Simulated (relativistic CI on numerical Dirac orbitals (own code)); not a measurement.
**Radial parameters of Ra⁹⁺**

Computed by Dirac-Coulomb-Breit CI, KLI orbitals optimised for each configuration, a model potential for QED, unscaled Slater integrals (own radial code, finite nucleus).

Slater integrals F^k, G^k are unscaled and averaged over j, outside the closed core [Xe] 4f14; ζ comes from projecting the Hamiltonian with its Breit term on Σ l·s of the shell.

- 5d10 6p: ζ(6p) = 47412 cm⁻¹; <r>(6p) = 1.719, <r^2>(6p) = 3.284 (bohr units).
- 5d10 6d: ζ(6d) = 4343.3 cm⁻¹; <r>(6d) = 2.101, <r^2>(6d) = 4.907 (bohr units).
- 5d10 5f: ζ(5f) = 926.18 cm⁻¹; <r>(5f) = 1.365, <r^2>(5f) = 2.136 (bohr units).

In this model ζ of a weakly bound d, f or g electron outside closed shells comes out too small, for d by up to a factor of two or three and at times with the wrong sign; that of an outer p electron is too small as well.

Averages of the first 10 configurations, taken without configuration mixing, which lowers the lowest level and can move excited configurations by several eV; other configurations of the list can lie among them:

```csv
Configuration,Parity,States,Average energy above the lowest level (eV)
5d10 6s,even,2,0.0
5d10 6p,odd,6,23.5
5d10 6d,even,10,51.8
5d10 5f,odd,14,38.0
5d9 6s2,even,10,48.8
5d10 6f,odd,14,79.0
5d9 6s 5f,odd,280,85.7
5d10 6g,even,18,100.7
5d10 7s,even,2,61.9
5d9 6s 6p,odd,120,71.1
```

Run time: the run behind this took 1.1 s on one thread of Arm Neoverse V2. The host was shared, so the time is rough.
